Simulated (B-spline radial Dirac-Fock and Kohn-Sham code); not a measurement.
Calculated with a radial finite-basis atomic code, using Dirac-Fock (average of configuration) total-energy differences with a finite nucleus, the Breit interaction including its frequency dependence, and self-energy and vacuum-polarisation corrections. Free neutral atoms.

Problem. Order these X-ray lines by photon energy, lowest first.
A. Pu Lη
B. Fm Lβ6
C. Ta Lγ3
D. Zr Kβ2''
E. Bi Lβ5
F. Pb Lγ2

Solution. C (11279.5 eV), E (13395.2 eV), F (15097.3 eV), A (16325.8 eV), D (17966.9 eV), B (18907.8 eV).
